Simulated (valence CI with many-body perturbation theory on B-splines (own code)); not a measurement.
## At21+: what the settings do

Calculated by valence CI with perturbative core correlation (CI+MBPT): four valence electrons over a frozen Dirac-Fock core [Kr] 4d10 4f14, a basis of 6 s, 6 p, 5 d, 3 f, 1 g functions for each j, with the one-electron correlation potential Σ1, the two-electron term Σ2, the three-electron term Σ3, Breit, model QED; selected CI, second order for the rest, scaled by the run's own slope (own B-spline code, finite nucleus).

No measured spectrum was set against this ion. As an estimate, levels hold to about 250 cm⁻¹ or 0.2 % of their energy and the worst to 1 %, as in measured heavy ions of charge 2 to 7. The list stops below the first excitations out of the core.

The reference run has the lowest level (5s^2 5p1/2^2) J=0 and an ionisation energy of 587.707 eV. Its largest variational space holds 6225 state functions.

Levels are named by their leading jj configuration (3d3/2^4 stands for four electrons in 3d with j = 3/2), which in mixed levels can hold well under half, so a name can repeat and another be missing.

Changed runs:
A. shift of the energy in Σ1 (hartree) 0 → 6.944
B. screening of Σ1 on → off
C. cutoff of virtual states (hartree) 14450 → 35000
D. closed core [Kr] 4d10 4f14 → [Kr] 4d10 4f14 5s1 (bad on purpose)

Excitation energies of the reference run in cm⁻¹, and shifts in cm⁻¹:

| Level | Reference | A | B | C |
| --- | --- | --- | --- | --- |
| (5s^2 5p1/2 5p3/2) J=1 | 293798 | +0.4 | +859 | +3.4 |
| (5s^2 5p1/2 5p3/2) J=2 | 311569 | +0.7 | +862 | +3.4 |
| (5s^2 5p3/2^2) J=2 | 619325 | +8.1 | +1725 | +6.9 |
| (5s^2 5p3/2^2) J=0 | 658247 | +9.5 | +1729 | +6.9 |
| Ionisation energy (eV) | 587.707 | -0.0038 | +0.340 | +0.00072 |

Run D: It gave no result: the perturbation theory needs a core of closed shells. The program said: "the core must hold closed shells only".

Cost: 4 of the runs behind this took 68 to 81 s of wall time each, on one thread of Arm Neoverse V2. The hosts were shared with other jobs.
